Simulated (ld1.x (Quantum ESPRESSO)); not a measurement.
## Pseudopotential generation for Pa: TM, PBE, non-relativistic.

- Element: protactinium
- Generator: ld1.x (Quantum ESPRESSO) 7.5
- Type: norm-conserving Troullier–Martins (Kleinman–Bylander form)
- Functional: PBE
- Relativity: non-relativistic
- Frozen core: [Rn]
- Valence charge: 5
- Reference configuration: 5f2 6d1 7s1 7p0 (charge +1)
- Partial waves: 7s (bound): rc 3.45 bohr; 7p (bound, empty): rc 3.95 bohr; 6d (bound): rc 2.90 bohr; 5f (bound): rc 1.20 bohr
- Local potential: all-electron potential smoothed inside 3.50 bohr (lloc = -1)
- Core correction: none

All-electron outer shells of the reference configuration (PBE, non-relativistic, ld1.x):

```csv
shell,level (eV),outermost node (bohr),outermost maximum (bohr)
6s,-40.37,0.90,1.57
6p,-27.14,0.95,1.74
5f,-13.96,0.44,1.04
6d,-8.93,1.09,2.29
7s,-7.77,2.04,3.91
7p,-5.29,2.32,4.66
```

Question: Does the generator finish with these settings?

Answer: Yes, a potential is produced and its reference levels are reproduced.

Question: Estimate the cutoffs (Ry, on a coarse ladder) from which the occupation-weighted sum of valence levels, in a spherical-Bessel basis at the reference potential, stays within 10 and 1 mRy of its value at 400 Ry.

Answer: 120 Ry and 140 Ry.

Question: Does the potential have ghost states?

Answer: Ghost states, extra bound levels that the all-electron valence spectrum of the same l lacks: s at -16.2 eV, p at -2.16 eV. A true bound ghost makes a file unfit for plane-wave use. The logarithmic derivative shows an extra or strongly shifted pseudo pole above the reference energy (p near -0.15 Ry).

Question: Which valence shell sets the plane-wave cutoff?

Answer: 5f: its level needs 140 Ry to come within 1 mRy, against 10 Ry for 6d.

Question: Tests: 5f2 6d1 7s2 7p0; 5f2 6d1 7s0 7p0; 5f2 6d0 7s0 7p0; 5f1 6d2 7s2 7p0; 5f2 6d1 7s1.5 7p0; 5f2 6d1 7s0 7p2; 5f2 6d1 7s0 7p1. Which has the largest error in its energy relative to the reference configuration, and how large is it?

Answer: 5f2 6d0 7s0 7p0, with +574 meV (all-electron minus pseudo) on +29.04 eV.

Run time: the run behind this took 2.1 s (wall time) on one thread (processor not recorded).
